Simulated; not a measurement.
Se2+, 32 electrons, occupied as [Ar] 3d10 4s2 4p2. Method: scalar-relativistic Kohn-Sham, LDA (Slater exchange, Perdew-Wang correlation), spin-polarised, spherical densities, finite nucleus; open shells are filled with parallel spins first; Fermi nuclear charge, rms radius 4.14 fm; computed with a radial shooting solver on a logarithmic mesh with Libxc functionals.

Unscreened Slater integrals over Kohn-Sham orbitals (cm^-1). They are taken over the spin-up orbitals.

\begin{tabular}{lr}
integral & value \\ \hline
F0(4p,4p) & 100360 \\
F2(4p,4p) & 53045 \\
F0(4p,4s) & 107650 \\
G1(4p,4s) & 71893 \\
F0(4p,3d) & 129920 \\
F2(4p,3d) & 27570 \\
G1(4p,3d) & 9746.7 \\
G3(4p,3d) & 8828.8 \\
F0(4p,3p) & 130650 \\
F2(4p,3p) & 25665 \\
G0(4p,3p) & 6457.3 \\
G2(4p,3p) & 7455.7 \\
F0(4s,4s) & 117140 \\
F0(4s,3d) & 148830 \\
G2(4s,3d) & 13708 \\
F0(4s,3p) & 149870 \\
G1(4s,3p) & 10221 \\
F0(3d,3d) & 320540 \\
F2(3d,3d) & 151880 \\
F4(3d,3d) & 95210 \\
F0(3d,3p) & 326510 \\
F2(3d,3p) & 155920 \\
G1(3d,3p) & 189440 \\
G3(3d,3p) & 116830 \\
F0(3p,3p) & 335760 \\
F2(3p,3p) & 167940 \\
\end{tabular}

Derived for the open shells (J is the average intra-shell exchange parameter used in DFT+U). 4p: J = F2/5 = 10610 cm^-1; in LS coupling 1D lies 6 F2/25 = 12730 cm^-1 above 3P.

Time and hardware: the run behind this took 0.21 s on one thread (processor not recorded).
